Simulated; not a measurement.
Question: Name a neutral molecule of C, F, Ge, Sb and H with size of the dipole moment (ωB97M-V/def2-TZVPP) between 1.00 and 1.30 D and HOMO–LUMO gap (PBE0/def2-TZVPP) between 6.30 and 6.60 eV (PBE0-D4/def2-TZVP geometry).

Answer: `F[CH]([GeH3])[SbH2]` (1.24 D, 6.46 eV). Other molecules can fit too; these were computed, each in one conformer that needn't be the lowest.

Wall times of runs on this molecule (10 atoms): PBE0-D4/def2-TZVPP single point, 3 s; PBE0-D4/def2-TZVP vibrational analysis, 2.2 min. They ran on 4 threads (processor not recorded). The program was a development build.
